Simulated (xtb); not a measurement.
xtb input:

```bash
xtb mol.xyz --gfn 1 --sp --chrg 0 --uhf 1
```
mol.xyz:
```
9

C     -2.30089086    -0.22615182     0.00619749
C     -1.03523567     0.27814436     0.09106989
C      0.11819520    -0.48604369    -0.11596630
C      1.40839242     0.04900140    -0.02457503
N      2.48030890     0.48443528     0.04924190
H     -3.16585840     0.39907741     0.17357635
H     -2.47526605    -1.26801292    -0.23146078
H     -0.90183162     1.32716992     0.33143923
H      0.03802727    -1.53898281    -0.35860442
```

### Question
What final total energy does it print?

### Answer
-13.68468 Eh (GFN1-xTB).
